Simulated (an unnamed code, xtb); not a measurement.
## Two isomers of C4H5NO2

Structure I is `OCc1cnco1`, a singlet and structure II is `N#CCCOC=O`, a singlet. Both are isolated molecules in the gas phase, relaxed with PBE0-D3(BJ)/def2-SVP, each in the lowest conformer that the search found.

Runs give these differences E(II) − E(I): GFN2-xTB +17.9 kcal/mol; HF/STO-3G +1.0 kcal/mol (at GFN2-xTB geometries); r2SCAN-D4/def2-SVP −5.4 kcal/mol (at GFN2-xTB geometries).

Problem. Estimate which is lower in electronic energy at CCSD(T)/def2-SVP + ΔMP2/def2-TZVPP, and by roughly how much.

Solution. The CCSD(T)/def2-SVP + ΔMP2/def2-TZVPP calculation puts structure II lower, by 10.6 kcal/mol.

How the difference moves with the method:

```json
{"level": "GFN2-xTB", "geometry": "GFN2-xTB", "E(II) − E(I) (kcal/mol)": "+17.9", "departure from the last row (kcal/mol)": "+28.5", "job, with rough time for the two": "optimisation"}
{"level": "HF/STO-3G", "geometry": "GFN2-xTB", "E(II) − E(I) (kcal/mol)": "+1.0", "departure from the last row (kcal/mol)": "+11.6", "job, with rough time for the two": "single point, 0.78 s"}
{"level": "r2SCAN-D4/def2-SVP", "geometry": "GFN2-xTB", "E(II) − E(I) (kcal/mol)": "−5.4", "departure from the last row (kcal/mol)": "+5.2", "job, with rough time for the two": "single point, 5.3 s"}
{"level": "PBE0-D3(BJ)/def2-SVP", "geometry": "PBE0-D3(BJ)/def2-SVP", "E(II) − E(I) (kcal/mol)": "−3.3", "departure from the last row (kcal/mol)": "+7.4", "job, with rough time for the two": "optimisation, 62 s"}
{"level": "HF/def2-SVP", "geometry": "PBE0-D3(BJ)/def2-SVP", "E(II) − E(I) (kcal/mol)": "−18.6", "departure from the last row (kcal/mol)": "−8.0", "job, with rough time for the two": "part of the CCSD(T) run"}
{"level": "MP2/def2-SVP", "geometry": "PBE0-D3(BJ)/def2-SVP", "E(II) − E(I) (kcal/mol)": "−14.0", "departure from the last row (kcal/mol)": "−3.3", "job, with rough time for the two": "part of the CCSD(T) run"}
{"level": "CCSD(T)/def2-SVP", "geometry": "PBE0-D3(BJ)/def2-SVP", "E(II) − E(I) (kcal/mol)": "−14.7", "departure from the last row (kcal/mol)": "−4.1", "job, with rough time for the two": "single point"}
{"level": "CCSD(T)/def2-SVP + ΔMP2/def2-TZVPP", "geometry": "PBE0-D3(BJ)/def2-SVP", "E(II) − E(I) (kcal/mol)": "−10.6", "departure from the last row (kcal/mol)": "", "job, with rough time for the two": "single point, 68 s"}
```

As drawn, II has 1 C≡N, 1 C–C, 1 C–O, 1 C=O, 1 C–H in place of 1 C∷C, 2 C∷N, 2 C∷O, 1 O–H (∷ is an aromatic bond). Structure I has a 5-membered ring (with an aromatic ring), II no ring.

GFN2-xTB, HF/STO-3G put the two in the other order. The largest departure from CCSD(T)/def2-SVP + ΔMP2/def2-TZVPP is that of GFN2-xTB, 28.5 kcal/mol. The last row adds to CCSD(T) the change of the MP2 difference between the two basis sets, here +4.1 kcal/mol, a large step that makes the value less sure.

With thermal terms from frequencies at re-optimised GFN2-xTB minima (ideal gas, soft modes damped towards free rotors, one conformer each, 298.15 K, 1 atm): on the last row, ΔE + ΔZPE = −11.7, ΔH = −11.2, ΔG = −12.6 kcal/mol.

The correlated steps freeze 7 core orbitals. Codes used: unnamed code, xtb 6.7.1; the last row on 2 threads of Intel(R) Xeon(R) Processor @ 2.70GHz on a shared host.
